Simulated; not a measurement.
Consider the redistribution: `[SiH3][O][Zn][Cl]` + `C[O][Ga]([SH])[Br]` → `[Cl][Zn][Br]` + `C[O][Ga]([SH])[O][SiH3]`.

Program: an electronic-structure code. Geometries: PBE0-D4/def2-TZVP. ΔE: electronic, gas phase. CCSD(T)/CBS adds triple-zeta CCSD(T) − MP2 to the extrapolated MP2 energy (def2 sets, frozen cores). Functionals use def2-TZVPP. B3LYP here is the variant with VWN-RPA as its local correlation; programs differ in this. For Br, Ga outer-core shells are correlated without core-valence functions, which leaves a few kJ/mol of doubt a bond. Scalar relativity is left out up to krypton. One conformer a species, not always the lowest.

`[SiH3][O][Zn][Cl]`:

```xyz
7

Si    1.011    0.614    0.275
O    -0.374   -0.199    0.528
Zn   -1.701   -1.024   -0.269
Cl   -3.308   -2.018   -1.132
H     0.778    1.842   -0.538
H     2.008   -0.226   -0.449
H     1.585    1.012    1.586
```

`C[O][Ga]([SH])[Br]`:

Z-matrix (Å, degrees):
```
C
O 1 1.409
H 1 1.096 2 113.1
H 1 1.094 2 109.4 3 120.7
H 1 1.094 2 109.5 3 -120.7
Ga 2 1.767 1 124.5 3 0.7
Br 6 2.278 2 119.3 1 -0.2
S 6 2.176 2 118.9 1 179.8
H 8 1.346 6 91.6 2 -0.0
```

`[Cl][Zn][Br]`:

```xyz
3

Cl   -2.036    0.080   -0.626
Zn   -0.042    0.002   -0.013
Br    2.078   -0.082    0.640
```

`C[O][Ga]([SH])[O][SiH3]`:

```xyz
13

C     1.167    0.824    1.310
O    -0.222    0.779    1.540
Ga   -1.374    0.055    0.402
S    -3.492    0.010    0.879
O    -0.816   -0.617   -1.138
Si    0.522   -0.968   -2.000
H     1.588    1.644    1.898
H     1.654   -0.107    1.624
H     1.423    1.003    0.258
H    -3.280    0.619    2.059
H     1.492   -1.756   -1.188
H     1.204    0.277   -2.452
H     0.133   -1.764   -3.192
```

Question: Is it downhill or uphill in electronic energy at CCSD(T)/CBS, and by how much? (Estimate.)

Answer: Computed: Downhill: ΔE = -0.31 eV.

Question: What do these levels give: PBE-D4, r2SCAN-D4, B2PLYP, PBE, PBE0, B3LYP, SCS-MP2/def2-TZVPP, CCSD/def2-TZVPP, MP2/def2-QZVPP, HF/CBS(def2), MP2/CBS(def2), CCSD/CBS(def2)? (An estimate is asked.)

Answer: the program gave: PBE-D4 -0.24, r2SCAN-D4 -0.28, B2PLYP -0.26, PBE -0.22, PBE0 -0.28, B3LYP -0.27, SCS-MP2/def2-TZVPP -0.25, CCSD/def2-TZVPP -0.29, MP2/def2-QZVPP -0.26, HF/CBS(def2) -0.44, MP2/CBS(def2) -0.28, CCSD/CBS(def2) -0.33 eV.

Largest T1 diagnostic among the species: 0.015.

From PBE to PBE0 (25 % exact exchange), in def2-TZVPP and without D4, ΔE moves by −0.06 eV. In def2-TZVPP, CCSD(T) changes the Hartree–Fock value by +0.17 eV (the triples alone add +0.02 eV) and MP2 by +0.21 eV.

Wall times of runs on species here (3 to 13 atoms): PBE-D4/def2-TZVPP single point (4 runs), 1.1 to 4.4 s each on 2 to 4 threads, plus one NVIDIA H100 GPU for one of the runs; r2SCAN-D4/def2-TZVPP single point (4 runs), 2.7 to 8.5 s each on 2 to 4 threads, plus one NVIDIA H100 GPU for one of the runs; CCSD(T)/def2-TZVPP single point (2 runs), 8 to 11 s each on one NVIDIA H100 GPU, with 2 threads; PBE0-D4/def2-TZVP vibrational analysis (3 runs), 23 to 92 s each on 2 to 4 threads, plus one NVIDIA H100 GPU for one of the runs. They ran on various AMD EPYC and Arm Neoverse processors. The hosts and some GPUs were shared, so the times are rough. The program was a development build.
